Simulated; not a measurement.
Fractional charge and spin in the 6p shell of radon: the spin-up occupation runs from 1 to 2 and the spin-down occupation from 0 to 1; the fullest corner is Rn3+, [Hg] 6p(up 2, down 1). Calculated with a radial shooting solver on a logarithmic mesh with Libxc functionals: scalar-relativistic Kohn-Sham, PBE, spin-polarised, spherical densities, finite nucleus; Fermi nuclear charge, rms radius of each element as measured or else 0.836 A^(1/3) + 0.57 fm. Energy (eV) above the fullest corner. The planes named below are the two flat planes that join the four corners, with an edge along up + down = one added electron.

\begin{tabular}{lrrrrr}
down \ up & 1 & 1.25 & 1.5 & 1.75 & 2 \\ \hline
0 & 89.484 & 75.862 & 62.883 & 50.542 & 38.837 \\
0.25 & 76.126 & 63.203 & 50.916 & 39.261 & 28.233 \\
0.5 & 63.396 & 51.166 & 39.565 & 28.587 & 18.229 \\
0.75 & 51.292 & 39.747 & 28.824 & 18.516 & 8.820 \\
1 & 39.808 & 28.942 & 18.688 & 9.042 & 0.000 \\
\end{tabular}

Corners above the fullest one (they belong to Rn4+ and the next ion): (up 2, down 0) 38.837 eV, (up 1, down 1) 39.808 eV, (up 1, down 0) 89.484 eV. With half an added electron in each spin the energy lies 0.242 eV from the planes, and with half an added electron in spin up alone -1.278 eV. The planes are only a guide here: the flat-plane condition holds for ground states with one frontier orbital, while this shell is degenerate and averaged over m.

Cost: 25 timed runs behind this took 0.3 to 0.32 s of wall time each (median 0.31 s), on one thread (processor not recorded).
